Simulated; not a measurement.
Consider the substitution at a C–O bond: `OC(O)F` + `BN` → `BNC(O)F` + H₂O.

Computed with an electronic-structure code on PBE0-D4/def2-TZVP structures; ΔE is electronic, products minus reactants. CBS: MP2 limit from def2 TZ/QZ plus the TZ coupled-cluster correction, frozen cores. This one scheme is used for every species. Functionals use def2-TZVPP. B3LYP here is the variant with VWN-RPA as its local correlation; programs differ in this. One conformer a species, not always the lowest.

```csv
level,ΔE (kcal/mol),difference from CCSD(T)/CBS
PBE-D4,1.6,1.4
r2SCAN-D4,2.3,2.1
PBE0-D4,1.6,1.4
B3LYP-D4,1.6,1.4
ωB97X-V,1.9,1.7
ωB97M-V,1.8,1.6
B2PLYP,2.0,1.8
PBE,2.3,2.1
r2SCAN,2.6,2.4
PBE0,2.3,2.1
B3LYP,2.7,2.5
HF/def2-TZVPP,3.8,3.6
MP2/def2-TZVPP,0.5,0.3
SCS-MP2/def2-TZVPP,1.1,0.9
CCSD/def2-TZVPP,1.4,1.2
CCSD(T)/def2-TZVPP,1.1,0.9
HF/def2-QZVPP,3.6,3.4
MP2/def2-QZVPP,-0.1,-0.3
SCS-MP2/def2-QZVPP,0.5,0.3
HF/CBS(def2),3.6,3.4
MP2/CBS(def2),-0.5,-0.7
CCSD/CBS(def2),0.4,0.2
CCSD(T)/CBS,0.2,0
```

Largest T1 diagnostic among the species: 0.013.

The D4 term adds −1.2 kcal/mol with B3LYP and −0.7 kcal/mol with PBE0; it sums over pairs of atoms, weighted by their polarisabilities, and B3LYP, whose exchange is more repulsive, gets the larger term. In def2-TZVPP, CCSD(T) changes the Hartree–Fock value by −2.7 kcal/mol (the triples alone add −0.3 kcal/mol) and MP2 changes it by −3.3 kcal/mol.

CCSD(T)/CBS has its own doubt, a few kJ/mol and more with outer-core shells, so smaller differences from it don't rank the levels.

Wall-clock times of runs on species here (3 to 10 atoms): PBE-D4/def2-TZVPP single point (4 runs), 0.25 to 1.8 s each on 2 to 4 threads; r2SCAN-D4/def2-TZVPP single point (4 runs), 0.45 to 3.7 s each on 2 to 4 threads; PBE0-D4/def2-TZVP vibrational analysis (3 runs), 0.8 to 60 s each on 2 threads; CCSD(T)/def2-TZVPP single point (4 runs), 0.3 to 72 s each on 2 to 4 threads. They ran on Arm Neoverse V1 or Arm Neoverse V2 (where recorded). Some hosts were shared, and the program was a development build.
